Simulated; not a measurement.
The numbers below are computed, except where a source is named.
Species: Lv I. Configuration: [Rn] 5f14 6d10 7s1.75 7p4 7d0.25 (fractional occupations, a model configuration).

Code: a radial shooting solver on a logarithmic mesh with Libxc functionals. Model: scalar-relativistic Kohn-Sham, LDA (Slater exchange, Perdew-Zunger correlation), spin-polarised, spherical densities, point nucleus; open shells are filled with parallel spins first (spin-orbit coupling, left out, can overturn this in heavy ions).

Energy parts (Ry):
total: -103761.6824
kinetic: 146607.8993
electron-nucleus: -285176.8176
Hartree: 36226.4630
exchange-correlation: -1419.2271

Orbitals (lengths in bohr, moments of r in powers of bohr; r(max) is where P^2 peaks; r(90%) holds 90 % of the orbital's charge):
orbital  occ.  eigenvalue (Ry)  r(90%)    r(max)      <r^2>    <1/r>
1s up       1        -15763.92  0.0174  0.004637  0.0001204    215.6
1s down     1        -15763.92  0.0174  0.004637  0.0001204    215.6
2s up       1        -3273.272  0.0605   0.03148   0.001748    50.49
2s down     1        -3273.270  0.0605   0.03148   0.001748    50.49
2p up       3        -2359.139  0.0655   0.03034   0.001945    32.95
2p down     3        -2359.138  0.0655   0.03034   0.001945    32.95
3s up       1        -884.6938   0.148   0.09225    0.01153    17.58
3s down     1        -884.6926   0.148   0.09225    0.01153    17.58
3p up       3        -642.8652   0.168    0.1030    0.01457    12.92
3p down     3        -642.8640   0.168    0.1030    0.01457    12.92
3d up       5        -513.3177   0.160   0.08574    0.01255    11.53
3d down     5        -513.3166   0.160   0.08574    0.01255    11.53
4s up       1        -257.9925   0.306    0.2052    0.05157    7.601
4s down     1        -257.9910   0.306    0.2052    0.05157    7.601
4p up       3        -180.1930   0.353    0.2349    0.06811    5.898
4p down     3        -180.1914   0.353    0.2349    0.06811    5.898
4d up       5        -131.0287   0.372    0.2381    0.07363    5.252
4d down     5        -131.0270   0.372    0.2381    0.07362    5.252
4f up       7        -86.74960   0.363    0.1997    0.06590    4.879
4f down     7        -86.74799   0.363    0.1997    0.06590    4.879
5s up       1        -70.12967   0.588    0.4071     0.1960    3.604
5s down     1        -70.12702   0.588    0.4071     0.1960    3.604
5p up       3        -43.99949   0.697    0.4751     0.2725    2.846
5p down     3        -43.99663   0.697    0.4751     0.2725    2.846
5d up       5        -25.81809   0.795    0.5215     0.3463    2.435
5d down     5        -25.81459   0.795    0.5214     0.3463    2.436
5f up       7         -9.37915   0.955    0.5664     0.4738    2.019
5f down     7         -9.37470   0.955    0.5664     0.4736    2.020
6s up       1        -14.46939    1.17    0.7939     0.7749    1.671
6s down     1        -14.46282    1.17    0.7938     0.7747    1.671
6p up       3         -7.08897    1.49    0.9733      1.231    1.265
6p down     3         -7.07995    1.48    0.9733      1.229    1.266
6d up       5         -2.09241    2.07     1.216      2.255   0.9216
6d down     5         -2.06803    2.05     1.214      2.228   0.9264
7s up       1         -1.78689    2.77     1.722      4.180   0.6690
7s down  0.75         -1.73207    2.75     1.714      4.133   0.6742
7p up       3         -0.52647    4.34     2.467      9.802   0.4272
7p down     1         -0.45768    4.45     2.464      10.19   0.4224
7d up    0.25         -0.02092    27.2     17.31      371.4  0.07124
7d down     0         -0.01640    29.8     19.01      462.3  0.05927

The highest occupied level is 7d up at -0.285 eV. Summed over all electrons, <r^2> = 185.6 bohr^2, which gives a Langevin (diamagnetic) susceptibility term of -147 x 10^-6 cm^3/mol.

The calculation behind this took 0.68 s on one thread (processor not recorded).
